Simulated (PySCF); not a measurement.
Predicted spectroscopic data

[PySCF: σ from GIAO-PBE0/pcSseg-1; coordinates at the PBE0-D3(BJ)/def2-SVP level; spin–spin couplings from B3LYP/pcJ-1 (spin–dipole term left out of most H,H and C,H couplings); non-relativistic Hamiltonian; gas phase; rapidly exchanging positions averaged; single conformer]

Chemical shifts δ = σref − σ; 1H (σ = 31.27 ppm) and 13C (σ = 184.41 ppm) against TMS, all at this level. Multiplet labels drop J under 1 Hz and among equivalent protons, and merge close values. Unscaled 3J(H,H) run several per cent high. Couplings to H on boron are left out. Carbons bonded to boron are broad in practice. Shifts are as computed. Against solution values, carbons near 30 ppm lie about +2 ppm off and those near 130 ppm about +5 ppm. Of 1313 compounds with measured shifts, 239 miss one by over three times the rms of a fit or turn the order of signals round; such compounds aren't used in these exercises. OH and NH positions are gas-phase values without hydrogen bonding to other molecules.

**1.** `C1(CC)=CC=[O+][BH2-]O1`, C$_{5}$H$_{9}$BO$_{2}$. 1H NMR (400 MHz, computed): δ 7.57 (d, J = 4.5 Hz, 1H), 5.46 (d, J = 4.5 Hz, 1H), 3.79 (br, 2H), 2.37 (q, J = 8.1 Hz, 2H), 1.13 (t, J = 8.1 Hz, 3H). 13C{1H} NMR (computed): δ 201.0, 183.4, 105.1, 33.0, 7.8.

**2.** SMILES C[C@@H]1C/C1=C\B(O)O, C$_{5}$H$_{9}$BO$_{2}$. 1H NMR (400 MHz, computed): δ 6.35 (q, J = 2.7 Hz, 1H), 4.21 (br s, 2H), 1.33 (m, 1H), 1.18 (m, 1H), 1.15 (m, 3H), 0.53 (m, 1H). 13C{1H} NMR (computed): δ 157.7, 119.7, 19.5, 10.7, 9.3.

**3.** `B(O)(O)[C@@]12CC[C@@H]1C2`, C$_{5}$H$_{9}$BO$_{2}$. 1H NMR (400 MHz, computed): δ 2.56 (br s, 2H), 2.15 (tdd, J = 12.4, 4.5, 1.2 Hz, 1H), 1.95 (ttd, J = 12.3, 5.2, 1.2 Hz, 1H), 1.55 (ddt, J = 6.5, 5.3, 1.9 Hz, 1H), 1.37 (ddd, J = 12.3, 7.1, 4.5 Hz, 1H), 1.20 (m, 1H), 1.15 (ddt, J = 6.5, 4.3, 1.2 Hz, 1H), 0.72 (dd, J = 4.3, 2.2 Hz, 1H). 13C{1H} NMR (computed): δ 24.5, 24.4, 23.8, 23.7, 11.2.

Wall times with 17 atoms in the input: PBE0/pcSseg-1 NMR shielding (3 runs), 21 to 45 s each; B3LYP/pcJ-1 indirect spin-spin coupling (3 runs), 79 s to 2.6 min each. They ran on one thread of Arm Neoverse N1 or Arm Neoverse V2. Each time covers all that its run computed. The hosts were shared, so the times are rough.
